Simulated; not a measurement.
All-electron atom: Ir2+ in [Kr] 4d10 4f14 5s2 5p5 5d7 5f1 (not the ground configuration).

Calculated with a radial shooting solver on a logarithmic mesh with Libxc functionals: scalar-relativistic Kohn-Sham, PW91, spin-polarised, spherical densities, point nucleus; open shells are filled with parallel spins first (spin-orbit coupling, left out, can overturn this in heavy ions).

Energy parts (eV):
| part | energy |
|---|---|
| total | -485063.32 |
| kinetic | 539423.40 |
| electron-nucleus | -1201678.24 |
| Hartree | 186631.07 |
| exchange-correlation | -9439.55 |

Orbitals (lengths in bohr, moments of r in powers of bohr; <r^-3> diverges for s and p1/2; r(90%) holds 90 % of the orbital's charge):
| orbital | occ. | eigenvalue (eV) | <r^-3> | r(90%) |
|---|---|---|---|---|
| 1s up | 1 | -76174.73 | - | 0.0318 |
| 1s down | 1 | -76174.61 | - | 0.0318 |
| 2s up | 1 | -13349.32 | - | 0.114 |
| 2s down | 1 | -13349.04 | - | 0.114 |
| 2p up | 3 | -11599.96 | 23060 | 0.108 |
| 2p down | 3 | -11599.68 | 23060 | 0.108 |
| 3s up | 1 | -3144.240 | - | 0.279 |
| 3s down | 1 | -3144.084 | - | 0.279 |
| 3p up | 3 | -2632.829 | 5222 | 0.286 |
| 3p down | 3 | -2632.652 | 5222 | 0.286 |
| 3d up | 5 | -2070.251 | 657.6 | 0.269 |
| 3d down | 5 | -2070.009 | 657.6 | 0.269 |
| 4s up | 1 | -693.4165 | - | 0.607 |
| 4s down | 1 | -693.0547 | - | 0.607 |
| 4p up | 3 | -525.7059 | 1239 | 0.654 |
| 4p down | 3 | -525.3492 | 1239 | 0.654 |
| 4d up | 5 | -319.8602 | 135.3 | 0.715 |
| 4d down | 5 | -319.4377 | 135.4 | 0.714 |
| 5s up | 1 | -126.8178 | - | 1.39 |
| 5s down | 1 | -124.2721 | - | 1.39 |
| 4f up | 7 | -91.0678 | 25.01 | 0.868 |
| 4f down | 7 | -90.4135 | 25.16 | 0.861 |
| 5p up | 3 | -83.1178 | 202.9 | 1.62 |
| 5p down | 2 | -80.1937 | 205.8 | 1.62 |
| 5d up | 5 | -33.3433 | 13.25 | 2.29 |
| 5d down | 2 | -30.3850 | 13.03 | 2.34 |
| 6s up | 0 | -26.9476 | - | 3.42 |
| 6s down | 0 | -25.1659 | - | 3.53 |
| 6p up | 0 | -18.1531 | 26.42 | 4.33 |
| 6p down | 0 | -16.9123 | 24.08 | 4.36 |
| 5f up | 1 | -6.6213 | 0.1004 | 7.63 |

The highest occupied level is 5f up at -6.621 eV. The configuration is held as typed, so some empty levels lie below it. Summed over all electrons, <r^2> = 67.46 bohr^2, which gives a Langevin (diamagnetic) susceptibility term of -53.4 x 10^-6 cm^3/mol. Spin moment in Bohr magnetons: 5.

Cost: the calculation behind this needed 0.31 s of wall time on one thread (processor not recorded).
